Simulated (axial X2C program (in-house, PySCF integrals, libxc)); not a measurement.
# GeAt⁺: from the spin-free to the two-component result

Calculated with an in-house all-electron X2C program for linear molecules (integrals from PySCF). Spin-free means the one-electron spin-free X2C Hamiltonian; two-component (2c) means X2C with spin–orbit coupling and atomic mean-field two-electron Coulomb and Gaunt terms, so the difference of the two also holds small scalar two-electron terms. Basis: At dyall-cv3z [12s14p10d5f1g], Ge dyall-cv3z [9s9p7d4f1g] (cores contracted in-house); Gaussian nuclei, density fitting, unrestricted open shells. Masses: At 209.987 u, Ge 73.921 u.

Spin-free state: M_S = 0, Λ = 0 (closed shell); fragments At + Ge+.

```csv
level,Re (Å),ωe (cm⁻¹),De (eV),μ (D)
PBE0,2.480,269.3,3.817,4.28
HF,2.484,272.2,2.150,5.09
MP2,2.485,277.1,3.616,n/a
CCSD,2.491,270.9,3.388,n/a
CCSD(T),2.501,265.5,3.603,n/a
PW91,2.507,255.8,4.163,4.10
```

Correlated methods: 10 electrons correlated (number of frozen shells: At 5 s, 4 p, 3 d, 1 f; Ge 3 s, 2 p, 1 d), 270 virtual spin orbitals or spinors in MP2, 90 natural virtuals in coupled cluster.

Dipoles are positive if Ge is the positive end and refer to the centre of mass.

Two-component determinant lowest at the distance of the search:

Ω = 0 (closed shell); fragments At + Ge+.

```json
{"level": "PBE0", "Re (Å)": "2.511", "ωe (cm⁻¹)": "250.7", "μ (D)": "3.91"}
{"level": "HF", "Re (Å)": "2.513", "ωe (cm⁻¹)": "255.2", "μ (D)": "4.63"}
{"level": "MP2", "Re (Å)": "2.511", "ωe (cm⁻¹)": "261.6", "μ (D)": "n/a"}
{"level": "CCSD", "Re (Å)": "2.521", "ωe (cm⁻¹)": "252.8", "μ (D)": "n/a"}
{"level": "CCSD(T)", "Re (Å)": "2.530", "ωe (cm⁻¹)": "248.3", "μ (D)": "n/a"}
{"level": "PW91", "Re (Å)": "2.541", "ωe (cm⁻¹)": "236.4", "μ (D)": "3.78"}
```

Q: From the two tables, how do the constants change at the CCSD(T) level (2c against spin-free)?

A: At the CCSD(T) level Re rises by 0.029 Å and ωe decreases by 17.2 cm⁻¹.

The state is one determinant whose occupation by symmetry is held fixed; it was picked as the lowest of a PBE0 search that is not exhaustive. Closed shells are restricted here (equal orbitals for both partners); the stretched side of such a curve lies too high. Dissociation energies refer to the lowest single-determinant-based atoms at the same level and basis. De is not given where an atomic determinant may have missed its ground term or J level, or where the truncated virtual space spoils (T). CCSD and (T) use frozen natural virtuals with an MP2 correction for the truncation; (T) itself is uncorrected, so its De runs slightly low. The functionals have no current-density term, which raises determinants with orbital currents, atoms included. The T1 diagnostic is large, a sign of multireference character. With the outer-core shells frozen, correlated bond lengths of heavy atoms tend to come out a few hundredths of an ångström too long.

Time and hardware: 10 timed runs behind this (inputs of 2 atoms) took 3.5 to 30 s of wall time each (median 7.3 s), on one thread (processor not recorded).
